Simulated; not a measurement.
Results of a calculation; reference values are marked as such.
Cm, configuration [Rn] 5f7 7s2 7p1 (not the ground configuration). Level of theory: Dirac Kohn-Sham, revPBE, spin-unpolarised, spherical densities, finite nucleus; open shells fill j = l - 1/2 first; Fermi nuclear charge, rms radius 5.8153 fm (a radial shooting solver on a logarithmic mesh with Libxc functionals).

Radial electron density D(r) = 4 pi r^2 rho(r):

r (bohr),D(r) (e/bohr)
0.001949,63.03
0.002288,74.27
0.002706,87.16
0.003176,100.1
0.003757,113.9
0.004409,126.4
0.005215,138.0
0.00612,146.5
0.007239,151.7
0.008496,152.6
0.01005,149.4
0.01179,143.6
0.01395,136.9
0.01637,133.2
0.01921,135.0
0.02273,144.6
0.02667,159.7
0.03155,176.6
0.03702,186.8
0.0438,185.3
0.05139,173.0
0.0608,157.6
0.07135,152.5
0.0844,163.0
0.09904,179.2
0.1172,182.9
0.1375,163.7
0.1626,132.4
0.1909,116.6
0.2258,124.0
0.2649,135.2
0.3134,125.3
0.3678,94.90
0.4351,63.27
0.5106,48.68
0.5992,45.16
0.7088,41.14
0.8318,33.17
0.9839,24.24
1.155,18.06
1.366,13.42
1.603,9.532
1.896,5.908
2.225,3.419
2.632,1.979
3.089,1.372
3.654,1.050
4.288,0.7781
5.072,0.4855
5.952,0.2591
7.041,0.1129
8.263,0.04419
9.775,0.01388
11.47,0.003710
13.57,0.0006953
15.92,0.0001021

D(r) has 4 maxima, at r = 0.00810, 0.0395, 0.111, 0.271 bohr, and minima at 0.0170, 0.0697, 0.195 bohr, inside which lie 2.10, 10.85, 30.23 electrons.

The calculation behind this needed 0.3 s of wall time on one thread of Arm Neoverse N1. The host was shared with other jobs.
